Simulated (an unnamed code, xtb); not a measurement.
# C2NaS2: 3 structures ranked

3 gas-phase structures of C2NaS2, found in a search over its isomers (lower ones may exist). Each was relaxed with GFN2-xTB:

A. a doublet given by its coordinates
B. a doublet given by its coordinates
C. `[Na][C]#CS[S]`, a doublet

B (Å):

```xyz
5

C    -1.5523   -2.2383    1.4234
C    -0.7040   -3.1238    1.2699
Na   -1.8406   -2.9790   -0.8901
S    -2.7502   -1.1629    1.2183
S     0.2381   -4.3036    0.6738
```

Close contacts (Å): C1–C2 1.24, C1–Na3 2.45, C1–S4 1.62, C2–Na3 2.45, C2–S5 1.62, Na3–S4 2.93, Na3–S5 2.92.

A (Å):

```yaml
atoms:
  - { symbol: C, position_ang: [-0.2118, -0.0850, -0.4206] }
  - { symbol: C, position_ang: [1.0054, -0.5054, -0.0471] }
  - { symbol: Na, position_ang: [0.2688, 0.3754, 1.9193] }
  - { symbol: S, position_ang: [-1.6415, 0.6376, -0.0638] }
  - { symbol: S, position_ang: [0.6945, -0.8638, -1.7787] }
```

Close contacts (Å): C1–C2 1.34, C1–Na3 2.43, C1–S4 1.64, C1–S5 1.81, C2–Na3 2.28, C2–S5 1.80, Na3–S4 2.77.

Q: Which do you expect lowest at r2SCAN-D4/def2-SVP//GFN2-xTB, and how would the others follow?

A: Calculated order at r2SCAN-D4/def2-SVP//GFN2-xTB: B (0.000), A (1.415), C (2.252) eV.

Energies above the lowest of each column, in eV; the last columns are at r2SCAN-D4/def2-SVP geometries and were run for some of them only (a dash: not run or not comparable):

```csv
structure,GFN2-xTB,HF/STO-3G,r2SCAN-D4/def2-SVP//GFN2-xTB,r2SCAN-D4/def2-SVP,CCSD(T)/def2-SVP
B,0.000,0.000,0.000,0.000,0.000
A,1.030,1.288,1.415,1.408,1.384
C,1.115,0.690,2.252,–,–
```

Every level run on B puts it lowest or level with the lowest. Some further structures that were screened fall inside this span and aren't listed. Frequencies (r2SCAN-D4/def2-SVP) were run for A, B alone. Open shells are spin-unrestricted.

Programs: unnamed code, xtb 6.7.1.

Wall time of the runs with 5 atoms in the input: unnamed code (14 runs), 5.7 s to 4.5 min each. They ran on one thread of Intel Xeon at 2.5 GHz (Skylake/Cascade Lake). Each time covers all that its run computed. The hosts were shared, and the unnamed code was a development build.
